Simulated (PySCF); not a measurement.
Intended: H₂O₂Zn, triplet, geometry from GFN2-xTB (such geometries of metal compounds can be far from the true shape) (a higher spin typed on purpose: for a closed-shell molecule this is an excited state), PBE/def2-SVP (PySCF).

Here is a job for PySCF.
```python
from pyscf import gto, scf, dft

mol = gto.M(
    atom='''
Zn   -0.11575550    0.65403390   -0.01602038
O     1.15703791   -0.85931186   -0.34038196
H     1.03069488   -1.52025164   -1.02095577
O    -0.79488944   -1.18687483    0.39050273
H    -0.45521746   -1.73127188    1.10060093
''',
    basis='def2-svp',
    spin=2,
    verbose=4,
)

mf = dft.UKS(mol)
mf.xc = 'pbe,lyp'
mf.kernel()
```

What the program printed (banner, timings and long lists left out):

```
PySCF version 2.14.0

[INPUT] verbose = 4
[INPUT] num. atoms = 5
[INPUT] num. electrons = 48
[INPUT] charge = 0
[INPUT] spin (= nelec alpha-beta = 2S) = 2
[INPUT] symmetry False subgroup None
[INPUT] Mole.unit = angstrom
[INPUT] Symbol           X                Y                Z      unit          X                Y                Z       unit  Magmom
[INPUT]  1 Zn    -0.115755500000   0.654033900000  -0.016020380000 AA   -0.218746192412   1.235944947181  -0.030274130611 Bohr   0.0
[INPUT]  2 O      1.157037910000  -0.859311860000  -0.340381960000 AA    2.186484765639  -1.623864070991  -0.643228682143 Bohr   0.0
[INPUT]  3 H      1.030694880000  -1.520251640000  -1.020955770000 AA    1.947731041191  -2.872859240021  -1.929326790594 Bohr   0.0
[INPUT]  4 O     -0.794889440000  -1.186874830000   0.390502730000 AA   -1.502123340909  -2.242868372840   0.737943210595 Bohr   0.0
[INPUT]  5 H     -0.455217460000  -1.731271880000   1.100600930000 AA   -0.860236326520  -3.271629700361   2.079834330142 Bohr   0.0

nuclear repulsion = 167.448384901808
number of shells = 29
number of NR pGTOs = 135
number of NR cGTOs = 69
basis = def2-svp
ecp = {}

******** <class 'pyscf.dft.uks.UKS'> ********
method = UKS
initial guess = minao
damping factor = 0
level_shift factor = 0
DIIS = <class 'pyscf.scf.diis.CDIIS'>
diis_start_cycle = 1
diis_space = 8
diis_damp = 0
SCF conv_tol = 1e-09
SCF conv_tol_grad = None
SCF max_cycles = 50
direct_scf = True
direct_scf_tol = 1e-13
number electrons alpha = 25  beta = 23
XC library pyscf.dft.libxc version 7.1.2
    S. Lehtola, C. Steigemann, M. J. T. Oliveira, and M. A. L. Marques,  SoftwareX 7, 1–5 (2018)
XC functionals = pbe,lyp
    J. P. Perdew, K. Burke, and M. Ernzerhof,  Phys. Rev. Lett. 77, 3865 (1996)
    J. P. Perdew, K. Burke, and M. Ernzerhof,  Phys. Rev. Lett. 78, 1396 (1997)
    C. Lee, W. Yang, and R. G. Parr,  Phys. Rev. B 37, 785 (1988)
    B. Miehlich, A. Savin, H. Stoll, and H. Preuss,  Chem. Phys. Lett. 157, 200 (1989)
radial grids:
    Treutler-Ahlrichs [JCP 102, 346 (1995); DOI:10.1063/1.469408] (M4) radial grids

becke partition: Becke, JCP 88, 2547 (1988); DOI:10.1063/1.454033
pruning grids: <function nwchem_prune>
grids dens level: 3
symmetrized grids: False
atomic radii adjust function: <function treutler_atomic_radii_adjust>
small_rho_cutoff = 0
Set gradient conv threshold to 3.16228e-05
tot grids = 68424
init E= -1929.86875975945

cycle= 1 E= -1929.23945001967  delta_E= 0.629  |g|= 1.48  |ddm|=  1.8

cycle= 2 E= -1918.16252420982  delta_E= 11.1  |g|= 3.81  |ddm|= 8.76

cycle= 3 E= -1929.96678467713  delta_E= -11.8  |g|= 0.831  |ddm|= 8.38
cycle= 4 E= -1930.11272297077  delta_E= -0.146  |g|= 0.462  |ddm|= 1.12
cycle= 5 E= -1930.19100422586  delta_E= -0.0783  |g|= 0.0952  |ddm|= 0.311
cycle= 6 E= -1930.19611904956  delta_E= -0.00511  |g|= 0.0288  |ddm|= 0.181
cycle= 7 E= -1930.19639542073  delta_E= -0.000276  |g|= 0.00651  |ddm|= 0.027
cycle= 8 E= -1930.19639698104  delta_E= -1.56e-06  |g|= 0.00575  |ddm|= 0.00959
cycle= 9 E= -1930.19640754355  delta_E= -1.06e-05  |g|= 0.00316  |ddm|= 0.00674
cycle= 10 E= -1930.19641209146  delta_E= -4.55e-06  |g|= 0.000147  |ddm|= 0.00252
cycle= 11 E= -1930.19641210296  delta_E= -1.15e-08  |g|= 2.97e-05  |ddm|= 0.000257
cycle= 12 E= -1930.19641210355  delta_E= -5.89e-10  |g|= 5.75e-06  |ddm|= 5.45e-05
Extra cycle  E= -1930.19641210354  delta_E= 8.19e-12  |g|= 8.61e-06  |ddm|= 1.32e-05
converged SCF energy = -1930.19641210354  <S^2> = 2.0033548  2S+1 = 3.0022357
```

Problem. Find the mistake and give the fix.

Solution. The correlation part of another functional was typed. The run ends without an error, but with the wrong result: -1930.19641 Eh against -1930.14403 Eh for the correct input (-32.87 kcal/mol). Signs: functional in use pbe,lyp in place of pbe. Mend: 'pbe'.
```diff
 mf = dft.UKS(mol)
-mf.xc = 'pbe,lyp'
+mf.xc = 'pbe'
 mf.kernel()
```
